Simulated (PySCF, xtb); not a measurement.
Al(F)(Et)(OH) (C2H6AlFO), SMILES C[CH2][Al]([OH])[F]. One conformer was computed; it need not be the lowest.

Harmonic wavenumbers (cm⁻¹) from GFN2-xTB (xtb 6.7.1) at its own minimum, in rising order: 21, 94, 161, 183, 236, 261, 318, 431, 535, 613, 751, 916, 923, 986, 1056, 1210, 1217, 1409, 1460, 1494, 1501, 2917, 2941, 2995, 3029, 3036, 3783.

Question: What does B3LYP-D3(BJ)/def2-SVP (PySCF) give at its own minimum? (An estimate is asked for; the answer gives what the named calculation found.)

Answer: 25, 108, 170, 231, 269, 301, 387, 562, 571, 607, 832, 925, 933, 966, 1035, 1228, 1242, 1401, 1427, 1473, 1481, 3011, 3022, 3049, 3094, 3107, 3923. Paired by order, the mean absolute difference is 43 cm⁻¹ and the zero-point energies are 49.3 and 50.6 kcal/mol.
